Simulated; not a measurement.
The numbers below are computed, except where a source is named.
Co4+, 23 electrons, occupied as [Ne] 3s1 3p6 3d5 4d1 (not the ground configuration).

Level of theory: non-relativistic Kohn-Sham, PBE, spin-polarised, spherical densities, point nucleus; open shells are filled with parallel spins first (a radial shooting solver on a logarithmic mesh with Libxc functionals).

Energy parts (hartree):
total: -1373.42102
kinetic: 1372.54014
electron-nucleus: -3211.36027
Hartree: 522.16869
exchange-correlation: -56.76958

Orbitals (lengths in bohr, moments of r in powers of bohr; <r^-3> diverges for s and p1/2):
orbital  occ.  eigenvalue (hartree)  <r^-3>     <r^2>
1s up       1             -279.1767       -  0.004341
1s down     1             -279.1544       -  0.004341
2s up       1             -35.42151       -   0.07904
2s down     1             -35.26758       -   0.07860
2p up       3             -31.13418   527.1   0.06290
2p down     3             -31.01424   529.8   0.06246
3s up       1              -6.49282       -    0.6572
3s down     0              -6.14949       -    0.6702
3p up       3              -5.18668   73.30    0.7040
3p down     3              -4.85121   71.06    0.7242
3d up       5              -3.01189   8.160    0.8238
3d down     0              -2.68957   7.831    0.8875
4d up       1              -1.05279   1.105     7.953

The highest occupied level is 4d up at -28.648 eV. The configuration is held as typed, so some empty levels lie below it. The electron density at the nucleus is 1.33e+04 e/bohr^3. Spin moment in Bohr magnetons: 7. Summed over all electrons, <r^2> = 17.56 bohr^2, which gives a Langevin (diamagnetic) susceptibility term of -13.9 x 10^-6 cm^3/mol. Virial ratio -V/T = 2.00064.

Run time: the run behind this needed 0.14 s (wall time) on one thread (processor not recorded).
